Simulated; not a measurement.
Frontier orbitals of `CC(O)C(=O)OC(C(F)(F)F)C(F)(F)F`.

```xyz
21

C    -0.724    1.547    2.106
C    -1.363    1.574    0.725
O    -2.746    1.749    0.814
C    -1.065    0.306   -0.036
O    -1.900   -0.462   -0.419
O     0.262    0.142   -0.233
C     0.664   -1.021   -0.910
C     1.479   -1.874    0.063
F     0.718   -2.163    1.121
F     1.850   -3.017   -0.506
F     2.566   -1.250    0.502
C     1.411   -0.590   -2.173
F     0.590    0.139   -2.930
F     1.795   -1.650   -2.879
F     2.483    0.147   -1.905
H     0.362    1.487    2.038
H    -0.997    2.462    2.631
H    -1.098    0.697    2.681
H    -0.922    2.396    0.143
H    -3.162    0.989    0.388
H    -0.204   -1.608   -1.220
```

Total charge 0; spin multiplicity 1. The structure was optimised at the PBE0-D4/def2-TZVP level. It is one conformer, not always the lowest. Basis def2-TZVPP.

Orbital energies of one run (eV). Highest occupied ones, from the top: -6.63, -7.51, -8.35, -8.60, -9.38, -9.63, -9.78, -9.99, -10.01, -10.14, -10.32, -10.50, -10.51, -10.70. Empty: -1.73, 0.13, 0.42, 1.05, 1.34, 1.37.

Q: Which functional gave them?
A. PBE0
B. CAM-B3LYP
C. ωB97X-V
D. revPBE

A: D. HOMO energies: revPBE -6.63, CAM-B3LYP -9.94, PBE0 -8.43, ωB97X-V -10.95 eV.

Wall-clock times of runs on this molecule (21 atoms): wB97X-V/def2-TZVPP single point, 3 s; PBE0-D4/def2-TZVPP single point, 3.4 s; PBE0-D4/def2-TZVP relaxation, 23 s. They ran on one NVIDIA H100 GPU, with 11 threads (processor not recorded). The program was a development build.
